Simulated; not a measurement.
Hs IV, 105 electrons, occupied as [Rn] 5f14 6d4 7s1.

Calculated with a radial shooting solver on a logarithmic mesh with Libxc functionals: scalar-relativistic Kohn-Sham, PBEsol, spin-unpolarised, spherical densities, finite nucleus; Fermi nuclear charge, rms radius 5.97 fm (estimated from 0.836 A^(1/3) + 0.57 fm).

Energy parts (hartree):
| part | energy |
|---|---|
| total | -42513.5187 |
| kinetic | 54592.1347 |
| electron-nucleus | -111690.4181 |
| Hartree | 15210.6894 |
| exchange-correlation | -625.9246 |

Orbitals (lengths in bohr, moments of r in powers of bohr; r(max) is where P^2 peaks; r(90%) holds 90 % of the orbital's charge):
| orbital | occ. | eigenvalue (hartree) | r(max) | <r^4> | r(90%) | <1/r> |
|---|---|---|---|---|---|---|
| 1s | 2 | -6398.173 | 0.005806 | 7.850e-08 | 0.0199 | 170.5 |
| 2s | 2 | -1280.294 | 0.03684 | 9.801e-06 | 0.0696 | 40.29 |
| 2p | 6 | -986.9747 | 0.03347 | 0.00001108 | 0.0717 | 29.84 |
| 3s | 2 | -340.2601 | 0.1060 | 0.0003469 | 0.169 | 14.50 |
| 3p | 6 | -261.5407 | 0.1133 | 0.0004875 | 0.185 | 11.65 |
| 3d | 10 | -209.8775 | 0.09360 | 0.0003891 | 0.175 | 10.55 |
| 4s | 2 | -95.77995 | 0.2348 | 0.006537 | 0.350 | 6.351 |
| 4p | 6 | -70.26173 | 0.2598 | 0.01020 | 0.392 | 5.267 |
| 4d | 10 | -50.58631 | 0.2624 | 0.01241 | 0.413 | 4.726 |
| 4f | 14 | -31.75225 | 0.2219 | 0.01163 | 0.408 | 4.376 |
| 5s | 2 | -24.62086 | 0.4705 | 0.09791 | 0.685 | 2.992 |
| 5p | 6 | -16.21977 | 0.5346 | 0.1748 | 0.793 | 2.479 |
| 5d | 10 | -9.19484 | 0.5903 | 0.3118 | 0.919 | 2.105 |
| 6s | 2 | -5.02109 | 0.9522 | 1.915 | 1.44 | 1.323 |
| 6p | 6 | -2.88963 | 1.157 | 4.860 | 1.83 | 1.021 |
| 5f | 14 | -2.75406 | 0.6696 | 0.9860 | 1.22 | 1.631 |
| 6d | 4 | -1.25381 | 1.531 | 21.43 | 2.66 | 0.7049 |
| 7s | 1 | -1.23018 | 2.164 | 54.95 | 3.35 | 0.5364 |

The highest occupied level is 7s at -33.475 eV. Summed over all electrons, <r^2> = 55.05 bohr^2, which gives a Langevin (diamagnetic) susceptibility term of -43.6 x 10^-6 cm^3/mol. The electron density at the nucleus is 2.816e+07 e/bohr^3 (large components only). For comparison, the ionisation energy in NIST's Atomic Spectra Database is 37.7 eV (semi-empirical). In exact Kohn-Sham theory the highest level is minus the ionisation energy, but local and semilocal functionals leave it too shallow, through self-interaction and a potential that decays too fast; potentials with the right tail come closer.

Beside tabulated values, note that spin-unpolarised runs miss the spin-polarisation part of the exchange energy of open shells, and scalar-relativistic runs lack spin-orbit coupling.

Timing: the calculation behind this took 0.25 s of wall time on one thread (processor not recorded).
